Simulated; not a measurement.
Consider the formal exchange of groups at a B–As bond: `B[AsH2]` + `COC(C)(F)Cl` → `BC(C)(F)Cl` + `CO[AsH2]`.

Isolated molecules relaxed with PBE0-D4/def2-TZVP; ΔE leaves out vibrations. CBS: MP2 limit from def2 TZ/QZ plus the TZ coupled-cluster correction, frozen cores. Functionals use def2-TZVPP. For As outer-core shells are correlated without core-valence functions, which leaves a few kJ/mol of doubt a bond. Scalar relativity is left out up to krypton. Each species was taken in one conformer, which may not be the lowest. Close contacts that the SMILES don't draw, and that count in the energies: Cl···B 2.08 Å in `BC(C)(F)Cl`.

`B[AsH2]`:

Cartesian coordinates in Å:
```
B 0.526 0.197 -0.745
As -1.034 -0.229 0.397
H 0.773 1.336 -0.999
H 1.104 -0.686 -1.300
H -0.502 -1.422 1.158
H -0.867 0.803 1.489
```

`COC(C)(F)Cl`:

Cartesian coordinates in Å:
```
C -0.168 0.531 1.553
O -0.958 0.572 0.374
C -0.610 -0.309 -0.605
C 0.807 -0.213 -1.113
F -0.821 -1.591 -0.164
Cl -1.760 -0.019 -1.938
H -0.080 -0.487 1.937
H -0.694 1.145 2.281
H 0.827 0.953 1.383
H 0.944 -0.907 -1.940
H 1.008 0.802 -1.454
H 1.503 -0.478 -0.315
```

`BC(C)(F)Cl`:

```xyz
10

B    -1.115   -0.579   -0.765
C    -0.203   -0.110    0.401
C     1.221    0.309    0.310
F    -0.518   -0.461    1.652
Cl   -1.351    1.381   -0.100
H    -0.676   -0.522   -1.872
H    -2.104   -1.186   -0.496
H     1.439    0.711   -0.678
H     1.472    1.041    1.079
H     1.834   -0.584    0.469
```

`CO[AsH2]`:

Cartesian coordinates in Å:
```
C 0.984 0.181 -0.096
O -0.140 0.922 -0.502
As -1.757 0.257 -0.145
H 1.008 -0.808 -0.570
H 1.004 0.042 0.993
H 1.875 0.738 -0.396
H -1.490 -0.146 1.315
H -1.485 -1.187 -0.599
```

CCSD(T)/CBS gives +2.2 kJ/mol.

**Question.** Another level gave -7.9 kJ/mol. Which?
A. B2PLYP/def2-TZVPP
B. MP2/def2-TZVPP
C. PBE-D4/def2-TZVPP
D. BHLYP/def2-TZVPP

**Answer.** A. B2PLYP -7.9, MP2/def2-TZVPP -2.4, BHLYP 1.6, PBE-D4 -16.9 kJ/mol.

Largest T1 diagnostic among the species: 0.014.

In def2-TZVPP, CCSD(T) changes the Hartree–Fock value by −16.9 kJ/mol (the triples alone add −4.7 kJ/mol) and MP2 changes it by −21.0 kJ/mol. Leaving LDA and LC-ωPBE aside and taking each functional with its dispersion term where it has one, the values, not all of them listed here, spread over 24.8 kJ/mol, from BLYP-D4 to PBE-QIDH. LDA lies +9.6 kJ/mol from PBE without D4. From PBE to PBE0 (25 % exact exchange), in def2-TZVPP and without D4, ΔE moves by +12.4 kJ/mol.

CCSD(T)/CBS has its own doubt, a few kJ/mol and more with outer-core shells, so smaller differences from it don't rank the levels.

Wall times of runs on species here (6 to 12 atoms): BLYP-D4/def2-TZVPP single point (4 runs), 1.4 to 5.5 s each; LC-wPBE/def2-TZVPP single point (3 runs), 1.4 to 7 s each; PBE-D4/def2-TZVPP single point (4 runs), 1.3 to 6.5 s each; PBE0-D4/def2-TZVP relaxation (4 runs), 8.5 to 70 s each; CCSD(T)/def2-TZVPP single point (4 runs), 13 s to 7.7 min each; PBE0-D4/def2-TZVP vibrational analysis (4 runs), 31 s to 8.4 min each. They ran on 2 to 4 threads of Arm Neoverse V2 or Intel Xeon at 2.5 GHz (where recorded). Some hosts were shared with other jobs. The program was a development build.
